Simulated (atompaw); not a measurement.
# Cutoff test, P (Z = 15), PAW (atompaw)

```json
{"Element": "phosphorus", "Generator": "atompaw 4.2.0.5", "Type": "PAW", "Functional": "PBE", "Relativity": "scalar-relativistic", "Frozen core": "[He]", "Valence charge": "13", "Reference configuration": "2s2 2p6 3s2 3p3", "Partial waves": "2s (bound): rc 0.75 bohr; 3s (bound): rc 0.75 bohr; 2p (bound): rc 0.60 bohr; 3p (bound): rc 0.80 bohr; 3d channel at 0.4 Ry: rc 0.80 bohr; 3d channel at 1.65 Ry: rc 0.80 bohr", "Local potential": "troulliermartins scheme with l = 3 at 0.5 Ry, radius 0.70 bohr", "Core correction": "smooth core density matched at 0.40 bohr", "Augmentation charge": "sinc compensation charge, radius 0.70 bohr; PAW radius 0.80 bohr; waves and projectors: custom rrkj gramschmidtortho"}
```

The pseudo-atom Hamiltonian at the reference potential is diagonalised in spherical Bessel functions j_l(qr) that vanish at 20 bohr, with q² up to the cutoff. All-electron valence levels (Ry): 2s -12.7881, 3s -1.0267, 2p -9.1501, 3p -0.4047.

Task: How do the lowest levels (Ry) of each channel move with the cutoff, and are there ghosts?

Result:

| cutoff (Ry) | s #1 | s #2 | p #1 | p #2 | d #1 | d #2 | f #1 | f #2 | Σ f·Δε (mRy) |
| --- | --- | --- | --- | --- | --- | --- | --- | --- | --- |
| 8 | -7.7178 | -0.4217 | -1.7202 | -0.0064 | 0.0640 | 0.1441 | 0.1141 | 0.2422 | 57125.3 |
| 18 | -10.8796 | -0.7460 | -4.3798 | -0.0877 | 0.0637 | 0.1424 | 0.1141 | 0.2422 | 33951.1 |
| 35 | -12.3288 | -0.9274 | -7.1648 | -0.1977 | 0.0636 | 0.1417 | 0.1141 | 0.2422 | 13650.2 |
| 55 | -12.7082 | -0.9929 | -8.1590 | -0.2494 | 0.0636 | 0.1413 | 0.1141 | 0.2422 | 6640.1 |
| 90 | -12.7845 | -1.0190 | -8.6789 | -0.2984 | 0.0635 | 0.1411 | 0.1141 | 0.2422 | 3168.4 |
| 140 | -12.7876 | -1.0261 | -9.0184 | -0.3724 | 0.0635 | 0.1411 | 0.1141 | 0.2422 | 889.6 |
| 230 | -12.7882 | -1.0266 | -9.1483 | -0.4041 | 0.0635 | 0.1411 | 0.1141 | 0.2422 | 12.7 |
| 400 | -12.7882 | -1.0267 | -9.1501 | -0.4046 | 0.0635 | 0.1411 | 0.1141 | 0.2422 | 0.0 |

Result: no extra level below or beside the all-electron valence levels (s, p, d, f tested); 10 mRy is reached at 300 Ry and 1 mRy at over 300 Ry.

Cost: the atompaw run behind this took 1.6 s of wall time on one thread (processor not recorded).
